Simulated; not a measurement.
A set of 12 reactions (ligand exchange), with CCSD(T)/CBS values in kJ/mol:

```tsv
reaction	ΔE
`OCOB[SiH3]` + `C[SiH](O)O` → `C[SiH](O)O[SiH3]` + `BOCO`	-127.8
`[NH2][AlH][NH2]` + `CNC` → `C[N](C)[AlH][NH2]` + NH₃	2.9
`C[Si](O)([SiH3])Cl` + `O[SiH2]F` → `F[SiH2]O[SiH3]` + `C[SiH](O)Cl`	-108.2
`CB(N)O[SiH3]` + `BN` → `BNB(C)N` + `O[SiH3]`	46.3
`N[SiH2][SiH2]Cl` + HCl → `Cl[SiH2]Cl` + `N[SiH3]`	-99.5
`BN[SiH2]F` + H₂Se → `F[SiH2][SeH]` + `BN`	-8.3
`B[SiH2]Br` + `CNBN` → `BNBNC` + `[SiH3]Br`	-142.7
`C#[C][AlH][OH]` + `OCF` → `[OH][AlH][O]CF` + `C#C`	-77.9
`F[SiH2][O][ZnH]` + H–F → `[F][ZnH]` + `O[SiH2]F`	-1.6
`[SiH3][SiH]1CS1` + `O[SiH2][NH][AlH2]` → `[AlH2][NH][SiH2]O[SiH3]` + `C1[SiH2]S1`	-96.3
`[SiH3][SiH2][SeH]` + H₂Se → `[SeH][SeH]` + `[SiH3][SiH3]`	64.3
`[SiH3][CH2][AlH][Br]` + `N=C(O)F` → `O/C(F)=N/[SiH3]` + `[CH3][AlH][Br]`	-38.6
```

Program: an electronic-structure code. Geometries: PBE0-D4/def2-TZVP. ΔE: electronic, gas phase. CCSD(T)/CBS adds triple-zeta CCSD(T) − MP2 to the extrapolated MP2 energy (def2 sets, frozen cores). This one scheme is used for every species. Functionals use def2-TZVPP. B3LYP here is the variant with VWN-RPA as its local correlation; programs differ in this. For Br, Se outer-core shells are correlated without core-valence functions, which leaves a few kJ/mol of doubt a bond. Scalar relativity is left out up to krypton. Each species was taken in one conformer, which may not be the lowest.

Question: Give the mean, mean absolute and largest difference (level minus CCSD(T)/CBS, kJ/mol) for: PBE0-D4, B3LYP-D4, ωB97X-V, B2PLYP, PBE, r2SCAN, PBE0, B3LYP, MP2/def2-TZVPP, SCS-MP2/def2-TZVPP, CCSD/def2-TZVPP, CCSD(T)/def2-TZVPP, MP2/def2-QZVPP, CCSD/CBS(def2). (An estimate is asked.)

Answer: the program gave:
| level | mean | mean absolute | largest |
| --- | --- | --- | --- |
| PBE0-D4 | 4.8 | 7.8 | 19.0 |
| B3LYP-D4 | -1.8 | 3.6 | -11.5 |
| ωB97X-V | 0.1 | 3.0 | -7.7 |
| B2PLYP | -3.4 | 4.6 | -8.6 |
| PBE | 5.6 | 12.2 | 26.0 |
| r2SCAN | 0.5 | 4.3 | -9.4 |
| PBE0 | 4.1 | 8.1 | 17.0 |
| B3LYP | -3.1 | 5.2 | -15.5 |
| MP2/def2-TZVPP | -2.4 | 4.1 | -8.2 |
| SCS-MP2/def2-TZVPP | -3.9 | 5.4 | -12.4 |
| CCSD/def2-TZVPP | -0.4 | 2.3 | 5.7 |
| CCSD(T)/def2-TZVPP | 0.6 | 1.5 | 4.1 |
| MP2/def2-QZVPP | -3.1 | 4.3 | -9.5 |
| CCSD/CBS(def2) | -1.0 | 2.3 | -4.8 |

The largest T1 diagnostic in the set is 0.018, for `[F][ZnH]` (customary mark 0.02).

CCSD(T)/CBS is a level of theory with its own doubt, and the functionals carry their triple-zeta basis error, so these figures describe this set and don't rank the functionals.

Wall-clock times of runs on species here (2 to 14 atoms): PBE0-D4/def2-TZVPP single point (45 runs), 0.15 to 5.5 s each on 2 to 4 threads, plus one NVIDIA H100 GPU for one of the runs; wB97X-V/def2-TZVPP single point (45 runs), 0.4 to 14 s each on 2 to 4 threads, plus one NVIDIA H100 GPU for one of the runs; MP2/def2-QZVPP single point (33 runs), 4.3 to 37 s each on 2 to 4 threads, plus one NVIDIA H100 GPU for one of the runs; PBE0-D4/def2-TZVP vibrational analysis (43 runs), 1.2 s to 3.6 min each on 2 to 4 threads. They ran on various AMD EPYC, Arm Neoverse and Intel Xeon processors (where recorded). Some hosts and some GPUs were shared, so the times are rough. The program was a development build.
